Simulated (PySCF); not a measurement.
A GIAO shielding run with PySCF 2.14.0 with density-fitted response routines (density fitting, non-relativistic, gas phase) on SMILES ClC[SiH2]C1=C[C@H]1C1CC1, C7H11ClSi:

```
$ OMP_NUM_THREADS=1 python probes_run.py task.json out

{"job": {"kind": "nmr", "xc": "PBE0", "basis": "pcSseg-1"}, "charge": 0, "multiplicity": 1}
Cl     2.259632     0.973067    -1.430776
C      2.363658     1.155633     0.342410
Si     2.321834    -0.577953     1.151850
C      0.672665    -1.293748     0.705649
C     -0.290187    -2.176365     0.794730
C     -0.558206    -1.072670    -0.166357
C     -1.519314     0.022867     0.168843
C     -2.665049     0.317938    -0.754481
C     -1.521518     1.279828    -0.653944
H      3.282727     1.700680     0.543983
H      1.521009     1.776940     0.636810
H      3.411256    -1.382484     0.596948
H      2.454363    -0.398483     2.602073
H     -0.681377    -3.062243     1.233669
H     -0.474274    -1.266665    -1.233145
H     -1.696763     0.130109     1.233537
H     -3.615734     0.596382    -0.325500
H     -2.751080    -0.273201    -1.653978
H     -1.685298     2.223966    -0.155897
H     -0.833491     1.337081    -1.483697
```

Hardware: 1 thread of an Arm Neoverse N1, shared host. The job also computes population analyses, field gradients, ring-centre shieldings.

Problem. How large is the calculation?

Solution. 84 electrons, 222 basis functions and 1193 auxiliary functions.

Problem. How long does it take, and how much memory does it need?

Solution. 78 s of wall time, with 14 SCF cycles and 5 response iterations; peak memory 1.1 GiB. Times on a shared host scatter by some tens of per cent.
